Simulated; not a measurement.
Results of a calculation; reference values are marked as such.
Np52+, 41 electrons, occupied as [Kr] 4d5.

Code: a radial shooting solver on a logarithmic mesh with Libxc functionals. Model: non-relativistic Kohn-Sham, LB94 model potential, spin-polarised, spherical densities, point nucleus; open shells are filled with parallel spins first (spin-orbit coupling, left out, can overturn this in heavy ions); relativity is left out, which matters for an element this heavy.

Energy parts (eV):
kinetic: 663632.05
electron-nucleus: -1452627.02
Hartree: 134956.43
(The LB94 potential has no energy functional, so no total or exchange-correlation energy is given.)

Orbitals (lengths in bohr, moments of r in powers of bohr; r(max) is where P^2 peaks):
[
 {"orbital": "1s up", "occ.": "1", "eigenvalue (eV)": "-105658.3", "r(max)": "0.01080", "<r^4>": "3.127e-07"},
 {"orbital": "1s down", "occ.": "1", "eigenvalue (eV)": "-105658.7", "r(max)": "0.01080", "<r^4>": "3.127e-07"},
 {"orbital": "2s up", "occ.": "1", "eigenvalue (eV)": "-20598.39", "r(max)": "0.05835", "<r^4>": "0.00004864"},
 {"orbital": "2s down", "occ.": "1", "eigenvalue (eV)": "-20594.49", "r(max)": "0.05834", "<r^4>": "0.00004861"},
 {"orbital": "2p up", "occ.": "3", "eigenvalue (eV)": "-20032.93", "r(max)": "0.04514", "<r^4>": "0.00003010"},
 {"orbital": "2p down", "occ.": "3", "eigenvalue (eV)": "-20030.88", "r(max)": "0.04514", "<r^4>": "0.00003007"},
 {"orbital": "3s up", "occ.": "1", "eigenvalue (eV)": "-7127.097", "r(max)": "0.1566", "<r^4>": "0.001457"},
 {"orbital": "3s down", "occ.": "1", "eigenvalue (eV)": "-7127.748", "r(max)": "0.1567", "<r^4>": "0.001456"},
 {"orbital": "3p up", "occ.": "3", "eigenvalue (eV)": "-6857.765", "r(max)": "0.1466", "<r^4>": "0.001253"},
 {"orbital": "3p down", "occ.": "3", "eigenvalue (eV)": "-6857.015", "r(max)": "0.1467", "<r^4>": "0.001253"},
 {"orbital": "3d up", "occ.": "5", "eigenvalue (eV)": "-6360.282", "r(max)": "0.1140", "<r^4>": "0.0007867"},
 {"orbital": "3d down", "occ.": "5", "eigenvalue (eV)": "-6356.028", "r(max)": "0.1141", "<r^4>": "0.0007885"},
 {"orbital": "4s up", "occ.": "1", "eigenvalue (eV)": "-3401.100", "r(max)": "0.3239", "<r^4>": "0.01989"},
 {"orbital": "4s down", "occ.": "1", "eigenvalue (eV)": "-3387.907", "r(max)": "0.3237", "<r^4>": "0.01991"},
 {"orbital": "4p up", "occ.": "3", "eigenvalue (eV)": "-3276.751", "r(max)": "0.3183", "<r^4>": "0.01932"},
 {"orbital": "4p down", "occ.": "3", "eigenvalue (eV)": "-3263.866", "r(max)": "0.3180", "<r^4>": "0.01932"},
 {"orbital": "4d up", "occ.": "5", "eigenvalue (eV)": "-3054.576", "r(max)": "0.3006", "<r^4>": "0.01728"},
 {"orbital": "4d down", "occ.": "0", "eigenvalue (eV)": "-3043.370", "r(max)": "0.3000", "<r^4>": "0.01723"},
 {"orbital": "5s up", "occ.": "0", "eigenvalue (eV)": "-2003.255", "r(max)": "0.5676", "<r^4>": "0.1489"},
 {"orbital": "5s down", "occ.": "0", "eigenvalue (eV)": "-1997.049", "r(max)": "0.5684", "<r^4>": "0.1500"},
 {"orbital": "5p up", "occ.": "0", "eigenvalue (eV)": "-1941.812", "r(max)": "0.5678", "<r^4>": "0.1511"},
 {"orbital": "5p down", "occ.": "0", "eigenvalue (eV)": "-1935.816", "r(max)": "0.5686", "<r^4>": "0.1522"}
]

The highest occupied level is 4d up at -3054.6 eV. The electron density at the nucleus is 5.814e+05 e/bohr^3. The density falls to 0.001 e/bohr^3 at r = 0.87 bohr. Summed over all electrons, <r^2> = 1.978 bohr^2, which gives a Langevin (diamagnetic) susceptibility term of -1.57 x 10^-6 cm^3/mol. Spin moment in Bohr magnetons: 5. For comparison, the ionisation energy in NIST's Atomic Spectra Database is 3041 eV (theoretical). In exact Kohn-Sham theory the highest level is minus the ionisation energy; the functional's error, spin-orbit coupling or QED terms that a run lacks, the filling of open shells and the uncertainty of a tabulated value can all part the two.

Time and hardware: the calculation behind this took 0.3 s of wall time on one thread (processor not recorded).
